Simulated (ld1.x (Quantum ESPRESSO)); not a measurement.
## Pseudopotential generation for astatine: PAW, PBEsol, non-relativistic.

astatine, PAW, made with ld1.x (Quantum ESPRESSO) 7.5 (PBEsol, non-relativistic). Core [Xe] 4f14, reference 5d10 6s2 6p5. Waves: 6s (bound): rcut 1.50, rcutus 1.85 bohr; 6s channel at -0.6 Ry: rcut 1.50, rcutus 1.85 bohr; 6p (bound): rcut 2.30, rcutus 2.45 bohr; 6p channel at 2.65 Ry: rcut 2.30, rcutus 2.45 bohr; 5d (bound): rc 0.55 bohr; 5d channel at -2.8 Ry: rc 0.55 bohr. Local part: all-electron potential smoothed inside 0.50 bohr (lloc = -1). Core correction: a·sin(br)/r model core inside 0.40 bohr. Augmentation charge: PSQ, inside the norm-conserving radii.

All-electron outer shells of the reference configuration (PBEsol, non-relativistic, ld1.x):

```tsv
shell	level (eV)	outermost node (bohr)	outermost maximum (bohr)
5s	-148.36	0.48	0.82
5p	-109.51	0.48	0.86
5d	-44.61	0.49	0.96
6s	-15.06	1.04	1.93
6p	-6.82	1.12	2.24
```

(1) Does the generator finish with these settings?

## Answers

(1) No. ld1.x (Quantum ESPRESSO) 7.5 stopped with "invmat: error in DGETRF": a PAW channel has rcut = rcutus, so it is not pseudised and its block of the matrix B = ⟨φ|χ⟩ is zero.

Cost: the calculation behind this lasted 0.1 s of wall time on one thread (processor not recorded).
